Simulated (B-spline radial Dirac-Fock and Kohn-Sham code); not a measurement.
Method: multi-electron Dirac-Fock with separately optimised hole states, Breit and Lamb-shift corrections added in first order. Computed with a radial finite-basis atomic code. Free atoms and ions in their tabulated ground configurations, energies from the vacuum level.

**Question.** Order these levels by binding energy, lowest first.
A. Lu⁶⁺ 2p3/2
B. Zn⁶⁺ 1s
C. Lr⁷⁺ 3s
D. Sm 2p1/2
E. Hf⁺ 2p3/2
F. Re³⁺ 2p1/2

**Answer.** D (7315.8 eV), C (8058.4 eV), A (9345.3 eV), E (9577.7 eV), B (9804.2 eV), F (12001.4 eV).
